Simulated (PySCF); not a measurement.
C2H5FNSi (doublet state).
Z-matrix (Å and degrees, GFN2-xTB geometry), rows numbered from 1:
```
C 
C   1  1.3348
Si  2  1.8563  1  125.14
N   3  1.7106  2  124.33  1   -30.70
F   3  1.6283  2  108.38  1  -150.48
H   1  1.0777  2  122.01  3     8.94
H   1  1.0778  2  122.01  3  -173.36
H   2  1.0836  1  118.10  3   169.59
H   4  1.0043  3  121.38  2    53.71
H   4  1.0099  3  119.61  2   -94.41
```

The hyperfine couplings belong to this conformer and change with its torsions.

Identity: `C=C[Si](N)F` [radical].

Computed, not measured: PySCF, UKS B3LYP, pcH-1 on C F H N Si, non-relativistic, mean-field spin-orbit, GIAO. Geometry: GFN2-xTB, one conformer, isolated molecule. A GFN2-xTB geometry isn't a minimum of the functional, and hyperfine couplings can be far from their values at a DFT geometry, by a factor of two or more for some ions and for spin on atoms past the first row. No stability test was run, so a lower SCF solution isn't excluded.

(1) Break the g tensor into its mass correction, gauge correction and orbital-Zeeman/spin–orbit terms.

(2) At 9.416 GHz, how far is the centre of the isotropic spectrum from where a free electron (g = 2.002319) resonates?

(3) How much does each term add to the isotropic shift?

(4) What are the electron Larmor frequencies g μB B/h along the three axes at 330 mT?

(5) In a frozen sample, at which fields do the three g values resonate at 9.5, 34, 94 and 263 GHz (hyperfine left aside), and which band first spreads them over more than twice a line width of 1.0 mT?

Results:

(1) 
| Δg (ppm) | 1 | 2 | 3 |
| --- | --- | --- | --- |
| relativistic mass correction | -179 | -179 | -179 |
| gauge correction | 73 | 44 | 61 |
| orbital Zeeman/spin–orbit | -1324 | 2 | 249 |
| total | -1430 | -133 | 131 |

So g = 2.00089, 2.00219, 2.00245 and g_iso = 2.00184; the tensor is rhombic: the two nearest values differ by 17 % of g3 − g1. 

(2) B = hν/(g μB) with μB/h = 13.99624 MHz/mT gives 335.99 mT for the free electron and 336.07 mT at g_iso, 0.08 mT higher.

(3) The orbital-Zeeman/spin–orbit term -358, the mass correction -179 and the gauge correction 59 ppm, for a total of -477 ppm. The orbital-Zeeman/spin–orbit term is the largest in size. The mass correction is the same along every axis, so the anisotropy comes from the other two: their spans along these axes are 30 (gauge) and 1573 ppm (orbital Zeeman/spin–orbit).

(4) 9.2416, 9.2476, 9.2488 GHz for g1, g2 and g3, a range of 7.2 MHz.

(5) 
```
band    GHz  B(g3) mT  B(g2) mT  B(g1) mT  spread mT
   X    9.5    338.96    339.01    339.23       0.26
   Q   34.0   1213.13   1213.29   1214.07       0.95
   W   94.0   3353.93   3354.38   3356.55       2.62
   J  263.0   9383.88   9385.12   9391.20       7.32
```

The spread grows in proportion to the frequency. W band is the first where it exceeds 2.0 mT.

The Mulliken spin populations are largest on Si3 (+0.78) and C1 (+0.15). The angles at Si3 add up to 334.9°, so it is pyramidal.

The HOMO–LUMO gaps are 4.43 eV among the α and 5.36 eV among the β orbitals.

Run time: the PySCF run behind this (10 atoms in its input) took 27 s of wall time on one thread of Arm Neoverse V1, with a peak memory of 0.68 GiB. The host was shared, so the time is rough.
